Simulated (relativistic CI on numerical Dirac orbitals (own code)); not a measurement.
**What each ingredient does to the levels of Bk⁵⁵⁺**

Base calculation: Dirac-Coulomb-Breit CI, separate exchange-only KLI orbitals for each configuration, model QED (radiative potential, 1s self-energy scaled to tabulated hydrogen-like ionisation energies), unscaled Slater integrals.

Configuration list (outside the closed core [Ar] 3d10): 4s²4p⁶4d⁶, 4s²4p⁶4d⁵4f, 4s²4p⁵4d⁷, 4s²4p⁴4d⁸, 4s4p⁶4d⁷, 4s4p⁶4d⁶4f, 4p⁶4d⁸, 4s4p⁵4d⁸, 4s²4p⁶4d⁵5s, 4s²4p⁶4d⁵5d, 4s²4p⁴4d⁷5s, 4s²4p⁶4d⁴5s², 4s4p⁶4d⁶5s, 4s²4p⁶4d⁵6s, 4p⁶4d⁷5s, 4s4p⁶4d⁵5s². Levels of other configurations are missing.

The lowest level and the first level of each name with at least 55 % of one term (blank where a level has no safe partner in the second run):

| Level | Base (cm⁻¹) | Shift (cm⁻¹) |
| --- | --- | --- |
| 4s²4p⁶4d⁶ ³F4 | 0 | 0 |
| 4s²4p⁶4d⁶ ³P0 | 124192 | +10305 |
| 4s²4p⁶4d⁶ ⁵D3 | 565544 | -2538 |
| 4s²4p⁶4d⁶ ³G5 | 613255 | -4894 |
| 4s²4p⁶4d⁶ ³H6 | 617266 | -6872 |
| 4s²4p⁶4d⁶ ³P1 | 714524 | +4207 |
| 4s²4p⁶4d⁶ ³F3 | 723792 | +3151 |
| 4s²4p⁶4d⁶ ⁵D2 | 1155573 | -2137 |
| 4s²4p⁶4d⁶ ⁵D0 | 1166449 | -1164 |
| 4s²4p⁶4d⁶ ³H5 | 1212476 | -5981 |
| 4s²4p⁶4d⁶ ¹I6 | 1232371 | -7744 |
| 4s²4p⁶4d⁶ ¹S0 | 1502534 | +12036 |
| 4s²4p⁵4d⁷ ³P°0 | 2657628 |  |

At this charge energies of transitions that change n are usually good to better than 1 %, and those within a shell (Δn = 0) to a few per cent.

Question: One thing was changed in a second run, which moved the levels as shown. Which?
A. QED terms removed
B. valence Slater integrals scaled by 0.9
C. Breit term removed
D. only the first configuration

Answer: D. Only the first configuration. With fewer configurations the levels that remain lose their mixing partners.

LS names give the leading component of a level, which can be under half, so a name can repeat, a term be missing and a line seem to break the LS rules.

Of two timed runs behind this, the shorter took 0.08 s of wall time and the longer 2.1 s, on one thread (processor not recorded).
